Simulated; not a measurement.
A set of 12 reactions (substitution), with CCSD(T)/CBS values in kJ/mol:

| reaction | ΔE |
| --- | --- |
| `C/C=C/C#N` + HBr → `C/C=C/Br` + `C#N` | 53.4 |
| `CC(=O)[SiH3]` + H₂S → `O=C([SiH3])S` + CH₄ | -28.7 |
| `O[SiH2]/C=C/Cl` + CH₃OH → `CO/C=C/Cl` + `O[SiH3]` | 76.8 |
| `OC[CH2][GeH3]` + HCl → `Cl[CH2][GeH3]` + CH₃OH | 42.4 |
| `SC[S][GeH3]` + `BN` → `BNCS` + `[SH][GeH3]` | 13.5 |
| `OCNCO` + NH₃ → `NCNCO` + H₂O | -0.2 |
| `C=C(F)[SiH3]` + CH₃OH → `C=C([SiH3])OC` + H–F | -35.7 |
| `C=C(O)C=N` + CH₃OH → `C=C(C=N)OC` + H₂O | 17.6 |
| `N[SiH](O)CCl` + HBr → `N[SiH](O)CBr` + HCl | -8.0 |
| `CNCC=C=N` + H–F → `N=C=CF` + `CNC` | 102.9 |
| `CC1(O)CC1` + HI → `CC1(I)CC1` + H₂O | -40.5 |
| `C=C(O)C=N` + CH₃NH₂ → `C=C(O)NC` + `C=N` | 38.7 |

Gas-phase electronic energies from the program, PBE0-D4/def2-TZVP geometries. CCSD(T)/CBS is the MP2 limit (def2-TZVPP, def2-QZVPP) plus CCSD(T) − MP2 in def2-TZVPP, frozen cores. This one scheme is used for every species. Double bonds are as drawn, so ΔE can hold a change between cis and trans. Functionals use def2-TZVPP. B3LYP here is the variant with VWN-RPA as its local correlation; programs differ in this. Elements past krypton have def2 core potentials. For Br, Ge, I outer-core shells are correlated without core-valence functions, which leaves a few kJ/mol of doubt a bond. Scalar relativity is left out up to krypton. One conformer a species, not always the lowest.

**Question.** Give the mean, mean absolute and largest difference (level minus CCSD(T)/CBS, kJ/mol) for: PBE-D4, r2SCAN-D4, PBE0-D4, ωB97X-V, ωB97M-V, B2PLYP, PBE0, B3LYP, HF/def2-TZVPP, MP2/def2-TZVPP, CCSD(T)/def2-TZVPP, HF/def2-QZVPP, MP2/def2-QZVPP, SCS-MP2/def2-QZVPP. (Estimate.)

**Answer.** The program gave:
```csv
level,mean,mean absolute,largest
PBE-D4,0.3,8.3,-16.2
r2SCAN-D4,1.5,8.2,17.0
PBE0-D4,1.4,6.1,14.6
ωB97X-V,0.7,7.9,20.7
ωB97M-V,1.1,6.2,17.6
B2PLYP,0.2,7.0,-14.4
PBE0,1.9,8.6,19.5
B3LYP,0.9,12.1,-27.4
HF/def2-TZVPP,2.1,14.5,33.9
MP2/def2-TZVPP,-0.8,3.6,10.9
CCSD(T)/def2-TZVPP,-0.1,2.8,8.8
HF/def2-QZVPP,2.1,14.6,32.8
MP2/def2-QZVPP,-0.8,4.7,13.8
SCS-MP2/def2-QZVPP,-1.0,1.2,-4.2
```

The largest T1 diagnostic in the set is 0.017, for `O=C([SiH3])S` (customary mark 0.02).

CCSD(T)/CBS is a level of theory with its own doubt, and the functionals carry their triple-zeta basis error, so these figures describe this set and don't rank the functionals.

Wall-clock times of runs on species here (2 to 14 atoms): PBE0-D4/def2-TZVPP single point (39 runs), 0.15 to 20 s each on 2 to 4 threads; B97M-V/def2-TZVPP single point (26 runs), 0.45 to 13 s each on 2 to 4 threads; wB97X-V/def2-TZVPP single point (39 runs), 0.4 to 38 s each on 2 to 4 threads; wB97M-V/def2-TZVPP single point (39 runs), 0.55 to 65 s each on 2 to 4 threads; MP2/def2-QZVPP single point (25 runs), 4.2 s to 2.3 min each on 2 to 4 threads, plus one NVIDIA H100 GPU for one of the runs; CCSD(T)/def2-TZVPP single point (39 runs), 0.25 s to 18 min each on 2 to 4 threads, plus one NVIDIA H100 GPU for 2 of the runs. They ran on various AMD EPYC, Arm Neoverse and Intel Xeon processors (where recorded). Some hosts and some GPUs were shared, and the program was a development build.
